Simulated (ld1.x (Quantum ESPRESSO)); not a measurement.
**tellurium (Te): TM pseudisation with PBE, fully relativistic reference atom.**

ld1.x (Quantum ESPRESSO) 7.5 input, shortened:

```
&input
   title='Te', zed=52., rel=2, dft='PBE', iswitch=3,
   config='[Kr] 4d10 5s1 5p5', rel_dist='average'
 /
 &inputp
   pseudotype=2, tm=.true., lloc=2,
   nlcc=.true.
 /
3
5S  1  0   1.00   0.00  1.65  1.65  0.0
5P  2  1   5.00   0.00  1.50  1.50  0.0
4D  3  2  10.00   0.00  1.35  1.35  0.0
 &test
   configts(1)='4d10 5s1 5p5'
 /
```

Open shells are filled in proportion to 2j + 1 (rel_dist='average').

All-electron outer shells of the reference configuration (PBE, scalar-relativistic, ld1.x):

| shell | level (eV) | outermost node (bohr) | outermost maximum (bohr) |
| --- | --- | --- | --- |
| 4s | -165.80 | 0.38 | 0.70 |
| 4p | -115.81 | 0.38 | 0.74 |
| 4d | -43.00 | 0.36 | 0.81 |
| 5s | -15.86 | 0.91 | 1.77 |
| 5p | -6.50 | 1.00 | 2.14 |

What the tests gave:

- Cutoffs needed: 120 Ry and 200 Ry (the cutoffs (Ry, on a coarse ladder) from which the occupation-weighted sum of valence levels, in a spherical-Bessel basis at the reference potential, stays within 10 and 1 mRy of its value at 400 Ry)
- Ghost test: ghost states, extra bound levels that the all-electron valence spectrum of the same l lacks: s at -211.3 eV, p3/2 at -48.5 eV, p1/2 at -47.6 eV; a true bound ghost makes a file unfit for plane-wave use (spherical-Bessel basis up to 400 Ry, 20 bohr box)
- Largest excitation error: -465 meV (all-electron minus pseudo) for 4d9 5s2 5p4, out of 7 test configurations

Note: ghost states, extra bound levels that the all-electron valence spectrum of the same l lacks: s at -211.3 eV, p3/2 at -48.5 eV, p1/2 at -47.6 eV. A true bound ghost makes a file unfit for plane-wave use. The potential misses its own reference levels by up to 0.9 eV.

Generation and tests took about 2.9 s on one core of a shared server CPU.
